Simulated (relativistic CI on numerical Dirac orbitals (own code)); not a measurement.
# Line list: Electric-dipole lines, Cm⁸⁵⁺

Computed by Dirac-Coulomb-Breit CI, separate exchange-only KLI orbitals for each configuration, a model potential for QED, unscaled Slater integrals (own radial code, finite nucleus).

CI space (outside the closed core [Ne]): 3s, 3p, 3d, 4s, 4p, 4d, 4f, 5s, 5p, 5d, 5f, 5g, 6s, 6p, 6d. Levels of other configurations are missing.

| λ vac (nm) | Lower | Upper | A (s⁻¹) | log gf | S velocity/length |
| --- | --- | --- | --- | --- | --- |
| 0.13586 | 3p 2P°_1/2 [2] | 5d 2D_3/2 [16] | 1.60e+14 | -0.75 | 0.97 |
| 0.13608 | 3p 2P°_3/2 [3] | 6d 2D_5/2 [26] | 1.14e+14 | -0.72 | 0.97 |
| 0.15795 | 3p 2P°_3/2 [3] | 5d 2D_5/2 [17] | 1.98e+14 | -0.35 | 0.98 |
| 0.16280 | 3d 2D_3/2 [4] | 5f 2F°_5/2 [18] | 2.69e+14 | -0.19 | 1.00 |
| 0.16836 | 3d 2D_5/2 [5] | 5f 2F°_7/2 [19] | 2.65e+14 | -0.05 | 0.99 |
| 0.17983 | 3s 2S_1/2 [1] | 4p 2P°_3/2 [8] | 8.00e+13 | -0.81 | 1.00 |
| 0.18380 | 3p 2P°_1/2 [2] | 4d 2D_3/2 [9] | 2.60e+14 | -0.28 | 0.99 |
| 0.19535 | 3s 2S_1/2 [1] | 4p 2P°_1/2 [7] | 2.36e+14 | -0.57 | 1.00 |
| 0.22431 | 3p 2P°_3/2 [3] | 4d 2D_5/2 [10] | 3.77e+14 | 0.23 | 0.99 |
| 0.22931 | 3p 2P°_3/2 [3] | 4d 2D_3/2 [9] | 6.90e+13 | -0.66 | 1.00 |
| 0.23317 | 3d 2D_3/2 [4] | 4f 2F°_5/2 [11] | 7.58e+14 | 0.57 | 1.00 |
| 0.24350 | 3d 2D_5/2 [5] | 4f 2F°_7/2 [12] | 7.70e+14 | 0.74 | 1.00 |
| 0.24608 | 3d 2D_5/2 [5] | 4f 2F°_5/2 [11] | 5.05e+13 | -0.56 | 1.00 |
| 0.26599 | 3p 2P°_3/2 [3] | 4s 2S_1/2 [6] | 2.06e+14 | -0.36 | 1.01 |
| 0.32612 | 4p 2P°_3/2 [8] | 6d 2D_5/2 [26] | 4.70e+13 | -0.35 | 0.99 |
| 0.40975 | 4p 2P°_1/2 [7] | 5d 2D_3/2 [16] | 4.04e+13 | -0.39 | 0.99 |
| 0.44215 | 4s 2S_1/2 [6] | 5p 2P°_1/2 [14] | 5.12e+13 | -0.52 | 1.00 |
| 0.48810 | 4p 2P°_3/2 [8] | 5d 2D_5/2 [17] | 7.41e+13 | 0.20 | 1.00 |
| 0.50267 | 4d 2D_3/2 [9] | 5f 2F°_5/2 [18] | 1.33e+14 | 0.48 | 1.00 |
| 0.52238 | 4d 2D_5/2 [10] | 5f 2F°_7/2 [19] | 1.41e+14 | 0.66 | 1.00 |
| 0.53234 | 4f 2F°_5/2 [11] | 5g 2G_7/2 [20] | 2.30e+14 | 0.89 | 1.00 |
| 0.54098 | 4f 2F°_7/2 [12] | 5g 2G_9/2 [21] | 2.33e+14 | 1.01 | 1.00 |
| 0.56037 | 4d 2D_5/2 [10] | 5p 2P°_3/2 [15] | 1.67e+13 | -0.50 | 1.01 |
| 0.58868 | 4p 2P°_3/2 [8] | 5s 2S_1/2 [13] | 6.67e+13 | -0.16 | 1.00 |
| 0.60229 | 4d 2D_3/2 [9] | 5p 2P°_1/2 [14] | 3.49e+13 | -0.42 | 1.00 |
| 0.77016 | 5p 2P°_1/2 [14] | 6d 2D_3/2 [25] | 9.97e+12 | -0.45 | 0.98 |
| 0.77671 | 3p 2P°_1/2 [2] | 3d 2D_3/2 [4] | 1.75e+13 | -0.20 | 1.03 |
| 0.78219 | 3s 2S_1/2 [1] | 3p 2P°_3/2 [3] | 2.39e+13 | -0.06 | 1.00 |
| 0.90415 | 5p 2P°_3/2 [15] | 6d 2D_5/2 [26] | 2.13e+13 | 0.19 | 0.99 |
| 1.0342 | 5d 2D_5/2 [17] | 6p 2P°_3/2 [24] | 8.14e+12 | -0.28 | 1.00 |
| 1.1031 | 5p 2P°_3/2 [15] | 6s 2S_1/2 [22] | 2.61e+13 | -0.02 | 1.00 |
| 1.1225 | 5d 2D_3/2 [16] | 6p 2P°_1/2 [23] | 1.62e+13 | -0.21 | 1.00 |
| 1.9129 | 4s 2S_1/2 [6] | 4p 2P°_3/2 [8] | 5.66e+12 | 0.09 | 1.01 |
| 1.9217 | 4p 2P°_1/2 [7] | 4d 2D_3/2 [9] | 4.96e+12 | 0.04 | 1.01 |
| 2.3105 | 3p 2P°_3/2 [3] | 3d 2D_5/2 [5] | 8.50e+11 | -0.39 | 1.07 |
| 3.8222 | 5s 2S_1/2 [13] | 5p 2P°_3/2 [15] | 1.82e+12 | 0.20 | 1.01 |
| 3.8494 | 5p 2P°_1/2 [14] | 5d 2D_3/2 [16] | 1.69e+12 | 0.18 | 1.01 |
| 5.6881 | 4p 2P°_3/2 [8] | 4d 2D_5/2 [10] | 2.44e+11 | -0.15 | 1.00 |
| 6.7175 | 6s 2S_1/2 [22] | 6p 2P°_3/2 [24] | 7.15e+11 | 0.29 | 1.02 |
| 6.7685 | 6p 2P°_1/2 [23] | 6d 2D_3/2 [25] | 6.85e+11 | 0.27 | 1.01 |
| 7.3741 | 4d 2D_3/2 [9] | 4f 2F°_5/2 [11] | 6.77e+10 | -0.48 | 0.97 |
| 11.308 | 5p 2P°_3/2 [15] | 5d 2D_5/2 [17] | 8.55e+10 | -0.01 | 1.00 |
| 14.438 | 5d 2D_3/2 [16] | 5f 2F°_5/2 [18] | 3.21e+10 | -0.22 | 0.98 |
| 19.757 | 6p 2P°_3/2 [24] | 6d 2D_5/2 [26] | 3.53e+10 | 0.09 | 1.02 |
| 24.185 | 5d 2D_5/2 [17] | 5f 2F°_7/2 [19] | 7.38e+09 | -0.29 | 0.99 |

Terms are leading LS components. Brackets give the number of a level in order of energy, since labels repeat. The list gives strong lines, with weight on those to low levels. Levels whose partners in the same complex of configurations lie outside the list can be far off, and so can their lines. Rates are taken at the computed energies, electric ones in the length gauge. A velocity-to-length ratio far from 1 marks an uncertain rate.

At this charge energies of transitions that change n are usually good to better than 1 %, and those within a shell (Δn = 0) to a few per cent.

The calculation behind this needed 0.4 s of wall time on one thread (processor not recorded).
